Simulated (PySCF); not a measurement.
Order these species by their calculated properties.

Each SMILES stands for a single optimised conformer of the isolated species, non-relativistic unless stated. Electronic properties by PySCF.

The conformers computed, where there is a choice (atom-mapped SMILES and torsion angles):
- `[Cl:1][CH2:2][CH:3]1[CH:4]=[CH:5]1`: Cl1–C2–C3–C4 -142°
- `[CH3:1][CH2:2][c:3]1[cH:4][cH:5][cH:6][c:7]([Cl:8])[cH:9]1`: C1–C2–C3–C4 -89°
- `[N:1]#[C:2]/[CH:3]=[CH:4]\[NH2:5]`: H–N5–C4–C3 175°, H–N5–C4–C3 3°
- `[CH3:1][CH2:2][SiH2:3][N:4]([SiH3:5])[GeH3:6]`: C1–C2–Si3–N4 178°, C2–Si3–N4–Si5 -20°

The conformers of `C#CC(Cl)=C1CCCC1` aren't listed.

**Question.** Rank by lowest triplet excitation (Tamm–Dancoff), lowest first (TDA B3LYP/def2-SVPD at PBE0-D3(BJ)/def2-SVP geometries).
A. `CCc1cccc(Cl)c1`
B. `[H][Ge]([H])([CH3])[N](C)C`
C. `N/C=C\C#N`
D. `C#CC(Cl)=C1CCCC1`
E. `ClCC1C=C1`

**Answer.** D (3.16 eV), C (3.45 eV), A (3.98 eV), E (4.17 eV), B (4.96 eV).

**Question.** Give the two extremes of that set in kJ/mol.

**Answer.** `C#CC(Cl)=C1CCCC1`: 305 kJ/mol; `[H][Ge]([H])([CH3])[N](C)C`: 479 kJ/mol.

**Question.** Rank by electronic spatial extent ⟨r²⟩ about the centre of nuclear charge, lowest first (B3LYP/def2-SVPD at PBE0-D3(BJ)/def2-SVP geometries).
A. `CCC1=CC=CC(Cl)=C1`
B. `B1CCCCC1`
C. `CC#[N]->[Cu][N]=C=S`
D. `[SiH2](CC)[N]([GeH3])[SiH3]`
E. `FC1=COC(F)=CC1`
F. `N#C/C=C\N`

**Answer.** F (419 bohr²), B (591 bohr²), E (904 bohr²), A (1679 bohr²), D (1932 bohr²), C (2504 bohr²).

**Question.** By how much do the two ends of that ranking differ?

**Answer.** By 2085 bohr², between `CC#[N]->[Cu][N]=C=S` and `N#C/C=C\N`.

**Question.** Rank by vertical ionisation energy, lowest first (ΔSCF B3LYP/def2-SVPD at PBE0-D3(BJ)/def2-SVP geometries).
A. `C#CC(Cl)=C1CCCC1`
B. `N#C/C=C\N`
C. `B1CCCCC1`
D. `[CH3][GeH2][N](C)C`
E. `ClCC1C=C1`

**Answer.** D (7.88 eV), A (8.35 eV), B (8.80 eV), E (9.67 eV), C (9.82 eV).

**Question.** By how much do the two ends of that ranking differ?

**Answer.** By 1.94 eV, between `B1CCCCC1` and `[H][Ge]([H])([CH3])[N](C)C`.

**Question.** Rank by smallest rotational constant, highest first (PBE0-D3(BJ)/def2-SVP).
A. `CCc1cccc(Cl)c1`
B. `B1CCCCC1`
C. `FC1=COC(F)=CC1`
D. `CC#[N]->[Cu][N]=C=S`
E. `ClCC1C=C1`
F. `N#C/C=C\N`

**Answer.** F (2.858 GHz), B (2.399 GHz), E (1.964 GHz), C (1.153 GHz), A (0.669 GHz), D (0.403 GHz).

**Question.** Rank by lowest singlet excitation, highest first (TDDFT B3LYP/def2-SVPD at PBE0-D3(BJ)/def2-SVP geometries).
A. `ClCC1C=C1`
B. `CC[SiH2][N]([SiH3])[GeH3]`
C. `CC#[N]->[Cu][N]=C=S`
D. `N/C=C\C#N`
E. `B1CCCCC1`
F. `C#CC(Cl)=C1CCCC1`

**Answer.** A (6.02 eV), B (5.68 eV), E (5.51 eV), D (5.30 eV), F (4.93 eV), C (3.27 eV).

**Question.** By how much do the two ends of that ranking differ?

**Answer.** By 2.75 eV, between `ClCC1C=C1` and `CC#[N]->[Cu][N]=C=S`.

**Question.** Rank by dipole moment, highest first (B3LYP/def2-SVPD at PBE0-D3(BJ)/def2-SVP geometries).
A. `B1CCCCC1`
B. `CCc1cccc(Cl)c1`
C. `CC#[N]->[Cu][N]=C=S`
D. `CC[SiH2][N]([SiH3])[GeH3]`

**Answer.** C (14.53 D), B (2.06 D), A (0.50 D), D (0.34 D).

**Question.** Give the two extremes of that set in atomic units.

**Answer.** `CC[SiH2][N]([SiH3])[GeH3]`: 0.14 au; `CC#[N]->[Cu][N]=C=S`: 5.72 au.

Wall-clock times: PBE0-D3(BJ)/def2-SVP geometry optimisation (6 runs, 9 to 18 atoms), 20 to 74 s each; TDDFT B3LYP/def2-SVPD (9 runs, 9 to 19 atoms), 17 s to 4.1 min each. They ran on one thread of various AMD EPYC, Arm Neoverse and Intel Xeon processors (where recorded). This isn't a like-for-like benchmark. Some hosts were shared with other jobs.
